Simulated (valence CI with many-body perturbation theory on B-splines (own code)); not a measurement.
Results of a calculation; reference values are marked as such.
Run record, Lv⁵³⁺

Level of theory: configuration interaction combined with many-body perturbation theory (CI+MBPT): three valence electrons over a frozen Dirac-Fock core [Kr] 4d10 4f14, radial functions for each j: 11 s, 11 p, 10 d, 8 f, 5 g, 2 h, with the one-electron correlation potential Σ1 (screened to all orders), the two-electron term Σ2, the three-electron term Σ3, Breit, model QED; selected single and double excitations, second order for the rest, scaled by the run's own slope (own B-spline code, finite nucleus).

Command, and the settings that its task file holds:

```sh
python run_cv.py task.json out
```

```
atom Lv  Z=116  mass_number=293  rms_radius_fm=6.1226
core [Kr] 4d10 4f14
valence 5s2 5p1
avg = 1
basis = M
breit = 1
cap = 32000
capref = 2000
cscale = 1
de = 0.0
dress = 0
eps = 2e-08
extrap = 1
h = 0.27
hh = 1
l2 = 3
lcore = 6
maxit = 60
n2 = 5
natural = 1
nlev = 150
nno = [5, 5, 5, 4, 2, 1]
nroot = 36
nsp = [6, 6, 5, 4, 3, 1]
pt2 = 1
qed = 1
rpa = 1
s1 = 1
s2 = 1
s3 = 1
screen = 1
tol = 2e-05
whole = 1
```

(1) Roughly how long does this run take on one core of Arm Neoverse V1, and how much memory?

Log. The first blocks belong to the next ion, which gives the ionisation energy. Fields: 2J, parity (1 odd), roots, reference size, generating configurations, candidates as configurations/state functions, variational space P, stored matrix elements, Davidson steps; e2 is the range of second-order energies in hartree. The first line gives the box (bohr), its intervals, the orbitals and the steps of their self-consistent field. Window is the range of levels sought, series limit the energy at which the first omitted orbital would enter, core excitation an estimate of the first excitation out of the core, left out the lowest levels not solved, and shifts from estimates the range by which levels moved from their first estimate, all in cm⁻¹.

```
rmax 5.2 intervals 58 orbitals 83 references ['5s2 5p', '5s2 5d', '5s 5p2', '5s2 5f', '5s 5p 5d'] scf 2 t 1.7
2J=0 par=0 roots 2 ref 16 generators 2 cand 400/400 P 386/386 nnz 0 it 0
2J=0 par=0 roots 2 ref 16 generators 2 cand 30/30 P 405/405 nnz 0 it 0
   second order: generators 4 cand 11/11 e2 -0.00000 -0.00000
reference levels 1216, estimated 10, window 3401180 1/cm; series limit 15435207, core excitation 4251475
2J=1 par=1 roots 1 ref 70 generators 1 cand 1074/1357 P 1090/1601 nnz 0 it 3
2J=1 par=1 roots 1 ref 70 generators 3 cand 3406/5072 P 1295/1912 nnz 0 it 4
   second order: generators 4 cand 3201/4761 e2 -0.00000 -0.00000
2J=1 par=0 roots 2 ref 75 generators 2 cand 1796/2663 P 1989/2926 nnz 1.6e+06 it 4
2J=1 par=0 roots 2 ref 75 generators 5 cand 3891/6012 P 2472/3687 nnz 2.5e+06 it 4
   second order: generators 9 cand 4618/7285 e2 -0.00001 -0.00000
2J=3 par=1 roots 2 ref 118 generators 4 cand 6132/13301 P 1838/3463 nnz 2.2e+06 it 4
2J=3 par=1 roots 2 ref 118 generators 5 cand 5445/12065 P 2583/4870 nnz 4.1e+06 it 4
   second order: generators 9 cand 4700/10658 e2 -0.00002 -0.00001
2J=3 par=0 roots 1 ref 123 generators 2 cand 4381/8830 P 1809/3578 nnz 2.2e+06 it 3
2J=3 par=0 roots 1 ref 123 generators 3 cand 3927/7874 P 2533/5134 nnz 4.6e+06 it 4
   second order: generators 6 cand 4762/10363 e2 -0.00001 -0.00001
left out: unestimated 5193300, estimated 3775374, shifts from estimates 0 to 4
operators 9.1
```

The Davidson iterations converged.

The last digits are not significant, and no measured levels were compared; by estimate large intervals hold to a few tenths of a per cent, small ones and those within an open d or f shell to about a per cent. The list stops below the first excitations out of the core. The start configuration was taken from a lighter ion of the sequence.

```yaml
Valence_energy: -315.8657 hartree
Ionisation_energy: 2730.9 eV
Reference_configurations_for_the_orbitals: 5s2 5p, 5s2 5d, 5s 5p2, 5s2 5f, 5s 5p 5d
Radial_orbitals: 83
Box_radius: 5.183 bohr
Largest_variational_space: 5134
Lowest_levels: (5s^2 5p1/2) J=1/2 0.00, (5s 5p1/2^2) J=1/2 122.08, (5s^2 5p3/2) J=3/2 351.05 eV
```

Levels are named by their leading jj configuration (3d3/2^4 stands for four electrons in 3d with j = 3/2), which in mixed levels can hold well under half, so a name can repeat and another be missing.

## Answers

(1) 97 s on 1 thread of Arm Neoverse V1, with other jobs on the host, peak memory 0.63 GiB.
